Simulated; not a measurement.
## Ligand exchange: SiH2(CH3)(GeH3) + C2H9NSi → SiH2(GeH3)(SiH3) + C3H9N

Species: SiH2(CH3)(GeH3), singlet; C2H9NSi `CN(C)[SiH3]`, singlet; SiH2(GeH3)(SiH3), singlet; C3H9N `CN(C)C`, singlet. The partners trade CH3 for SiH3: Si–CH3 and N–SiH3 bonds give way to Si–SiH3 and N–CH3.

Shapes, held fixed at every level: PBE0-D4/def2-TZVP. Programs: an electronic-structure code. The zero-point and thermal change to 298 K, harmonic and unscaled (PBE0-D4/def2-TZVP), is +2.3 kJ/mol.

```csv
level,kind,ΔH(298 K) (kJ/mol),less CCSD(T)/def2-TZVPP,core time (sum over the molecules)
SPW92/def2-TZVPP,LDA,+74.5,-15.8,16 s
B3LYP-D4/def2-TZVPP,global hybrid,+92.9,+2.6,57 s
r2SCAN0-D4/def2-TZVPP,global hybrid,+90.7,+0.4,54 s
wB97X-V/def2-TZVPP,range-separated hybrid,+89.6,-0.7,91 s
MP2/def2-SVP,perturbation theory,+84.3,-6.0,–
CCSD(T)/def2-SVP,coupled cluster or CI,+74.1,-16.2,51 s
CCSD/def2-SVP,coupled cluster or CI,+76.0,-14.3,–
CCSD(T)/def2-TZVPP,coupled cluster or CI,+90.3,0.0,20 min
```

The highest level, CCSD(T)/def2-TZVPP, gives ΔH(298 K) = +90.3 kJ/mol; the levels span +74.1 to +92.9. The column of differences is taken from that level and isn't an error. No measured value is set beside it here. Relativity is left out for Ge. Outer-core shells of Ge are correlated, in sets that cover them unevenly. Core time is wall time times threads, on shared x86 and Arm servers, and rough.

Timing: 28 timed runs behind this (inputs of 11 to 13 atoms) took 0.75 s to 2.4 min of wall time each (median 4.4 s), on 4 threads of various Arm Neoverse and Intel Xeon processors (where recorded). Among them: CCSD(T)/def2-SVP single point (4 runs), 2.5 to 4.3 s each; PBE0-D4/def2-TZVP vibrational analysis (4 runs), 82 s to 2.4 min each. This isn't a like-for-like benchmark. Some hosts were shared, and the program was a development build.
